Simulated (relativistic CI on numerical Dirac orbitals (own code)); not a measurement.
Radial Dirac CI calculation of Br³⁺.

Command:

```sh
python run_levels.py task.json out
```

Input:

```
atom Br  Z=35  charge=3  electrons=32
nucleus A=79  rms_radius_fm=4.1629
hamiltonian dirac-coulomb  breit=on  qed=on  c_scale=1
orbitals kli  potential=per-configuration
slater_scale 1
correlation none
mixing on
grid step=0.008 r_max=18.65
scf mixing=0.4 start=green max_iterations=150 tolerance=2e-08 node_fill=0.05
configurations
  [Ar] 3d10 4s2 4p2
  [Ar] 3d10 4s 4p3
  [Ar] 3d10 4s2 4p 4d
  [Ar] 3d10 4p4
  [Ar] 3d10 4s2 4d2
end
```

Output:

```
SCF 1: [Ar] 3d10 4s2 4p2
 iter      energy (Ha)   residual   last orbital (Ha)
    1     -2584.015098   2.49e+00     -2.86807
    2     -2600.405740   8.75e-01     -2.04114
    3     -2602.462979   1.29e-01     -1.68121
    4     -2602.546068   9.88e-02     -1.69628
    5     -2602.567058   4.27e-03     -1.65686
    6     -2602.566944   3.39e-03     -1.66048
    7     -2602.567244   2.26e-04     -1.66042
    8     -2602.567237   2.61e-05     -1.66032
    9     -2602.567237   2.12e-05     -1.66032
   10     -2602.567238   5.92e-07     -1.66033
   11     -2602.567238   3.00e-08     -1.66033
   12     -2602.567238   4.20e-10     -1.66033
SCF 2: [Ar] 3d10 4s 4p3
 iter      energy (Ha)   residual   last orbital (Ha)
    1     -2583.477778   2.49e+00     -2.86807
    2     -2599.891843   8.69e-01     -2.02803
    3     -2601.932868   1.29e-01     -1.66604
    4     -2602.012705   9.22e-02     -1.68356
    5     -2602.031038   5.72e-03     -1.64543
    6     -2602.031062   2.77e-03     -1.64983
    7     -2602.031314   2.85e-04     -1.64973
    8     -2602.031305   1.74e-05     -1.64959
    9     -2602.031305   2.40e-05     -1.64959
   10     -2602.031306   1.10e-06     -1.64959
   11     -2602.031306   1.97e-08     -1.64959
SCF 3: [Ar] 3d10 4s2 4p 4d
 iter      energy (Ha)   residual   last orbital (Ha)
    1     -2583.368103   2.49e+00     -1.73628
    2     -2599.733091   8.66e-01     -1.14371
    3     -2601.744961   1.25e-01     -0.94056
    4     -2601.817850   8.97e-02     -0.95007
    5     -2601.834515   3.94e-03     -0.93083
      ... 18 steps not shown
SCF 5: [Ar] 3d10 4s2 4d2
 iter      energy (Ha)   residual   last orbital (Ha)
    1     -2582.676664   2.47e+00     -1.73628
    2     -2599.007078   8.36e-01     -1.15044
    3     -2600.979753   1.18e-01     -0.96306
    4     -2601.039209   7.82e-02     -0.97916
    5     -2601.051845   4.04e-03     -0.96471
    6     -2601.051950   7.79e-04     -0.96699
    7     -2601.052013   2.81e-04     -0.96703
    8     -2601.052005   5.51e-05     -0.96694
    9     -2601.052007   7.24e-06     -0.96695
   10     -2601.052008   1.69e-06     -0.96695
   11     -2601.052008   5.91e-09     -0.96695
orbital energies (Ha): 3s -10.4579  3p1/2 -8.2442  3p3/2 -7.9940  3d3/2 -4.1532  3d5/2 -4.1133  4s -2.1879  4p1/2 -1.6860  4p3/2 -1.6603
configuration averages (Ha): Dirac-Coulomb, Breit, QED
  4s2 4p2                      -2602.567238    1.291951    0.868274
  4s 4p3                       -2602.031306    1.291942    0.867430
  4s2 4p 4d                    -2601.834658    1.291186    0.868316
  4p4                          -2601.388349    1.291918    0.866564
  4s2 4d2                      -2601.052008    1.290362    0.868355
levels: no., configuration, term, J, E (cm-1), weight
   1 4s2 4p2                3P   0                0.0  0.96
   2 4s2 4p2                3P   1             2632.4  0.99
   3 4s2 4p2                3P   2             5678.9  0.95
   4 4s2 4p2                1D   2            18903.0  0.95
   5 4s2 4p2                1S   0            29401.7  0.92
   6 4s 4p3                 5S*  2            71182.6  1.00
   7 4s 4p3                 3D*  1           107645.3  0.85
   8 4s 4p3                 3D*  2           107778.7  0.84
   9 4s 4p3                 3D*  3           108615.3  0.87
  10 4s 4p3                 3P*  0           125302.9  0.87
  11 4s 4p3                 3P*  1           125501.2  0.85
  12 4s 4p3                 3P*  2           125639.1  0.81
  13 4s2 4p 4d              1D*  2           140366.3  0.56
  14 4s2 4p 4d              3F*  2           159065.6  0.99
lowest total energy -2600.475767 Ha
end: converged
```

Against the reference input this run has: grid step 0.008, end of the grid at 18.65 bohr. The reference run ends at -2600.475715 Ha with Breit and QED terms.

With so few configurations and no correlation, terms lie too far apart (by 10 to 50 % or more near neutrality), their order can be wrong, and levels of other configurations are missing.
